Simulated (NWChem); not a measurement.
|  | SMILES | formula | geometry optimised at |
|---|---|---|---|
| A | C(=C(F)Cl)=C(F)F | C3ClF3 | B3LYP/6-31G* (spherical d) |
| B | C[O][Sn][NH2] | CH5NOSn, singlet | PBE-D3(BJ)/def2-SVP |
| C | [OH][HfH2][OH] | HfH4O2 | PBE0/def2-SVP |
| D | C#CB(O)O | C2H3BO2 | PBE0/def2-SVP |

Rank by dipole moment, lowest first, as NWChem gives it at B3LYP/def2-SVPD; def2 core potentials past Kr. Flexible species stand in one conformer each, which need not be the lowest.

A (0.39 D), B (2.00 D), D (2.79 D), C (3.07 D)
